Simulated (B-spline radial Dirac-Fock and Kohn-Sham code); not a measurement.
## Subshell cross sections of U, photon energy 60 eV

System: the free uranium atom, [Rn] 5f3 6d1 7s2.

Input of the calculation (task.json; shells as n, l, electrons):

```json
{"items": [{
  "Z": 92,
  "q": 0,
  "cfg": [[1, 0, 2], [2, 0, 2], [2, 1, 6], [3, 0, 2], [3, 1, 6], [3, 2, 10], [4, 0, 2], [4, 1, 6], [4, 2, 10], [4, 3, 14], [5, 0, 2], [5, 1, 6], [5, 2, 10], [5, 3, 3], [6, 0, 2], [6, 1, 6], [6, 2, 1], [7, 0, 2]],
  "A": 238,
  "rrms": 5.8571,
  "do": ["binding", "quiet", "photo", "scan"],
  "hv": [21.22, 40.81, 60, 80, 100, 150, 200, 300, 400, 600, 800, 1000, 1253.6, 1486.9, 2000, 2984.4, 4000, 5414.7, 6000, 8047.8, 9251.7, 12000, 15000, 17479.3, 22162.9, 30000, 40000, 59318.2, 80000, 100000, 150000, 200000]
}]}
```

Run with: `python xray_run.py task.json out`

Method: the independent-particle Dirac-Slater model, thresholds from Dirac-Fock. Computed with a radial finite-basis atomic code. The asymmetry parameter β is from the dipole term alone. Kinetic energies are from the vacuum level. Open shells are spread statistically over j, without multiplet splitting.

The last column is dσ/dΩ = σ/(4π) · [1 + β P₂(cos θ)] at θ = 0° from the polarisation vector of linearly polarised light.

| subshell | electrons | binding (eV) | kinetic (eV) | σ (kb) | β | dσ/dΩ (kb/sr) |
| --- | --- | --- | --- | --- | --- | --- |
| 5f5/2 | 1.29 | 6.34 | 53.66 | 2950 | 0.43 | 334 |
| 5f7/2 | 1.71 | 5.59 | 54.41 | 3840 | 0.42 | 435 |
| 6s | 2 | 55.29 | 4.71 | 257 | -0.31 | 14.1 |
| 6p1/2 | 2 | 34.01 | 25.99 | 1420 | 1.88 | 326 |
| 6p3/2 | 4 | 24.86 | 35.14 | 957 | 1.48 | 189 |
| 6d3/2 | 0.4 | 4.67 | 55.33 | 87.4 | 1.37 | 16.5 |
| 6d5/2 | 0.6 | 4.41 | 55.59 | 105 | 1.64 | 22.1 |
| 7s | 2 | 5.24 | 54.76 | 20.2 | -0.33 | 1.08 |

Branching ratios of the spin-orbit partners (statistical value in brackets): 5f 1.30 (1.33), 6p 0.67 (2.00), 6d 1.20 (1.50).

At such low photon energies correlation between channels can change these cross sections by tens of per cent.
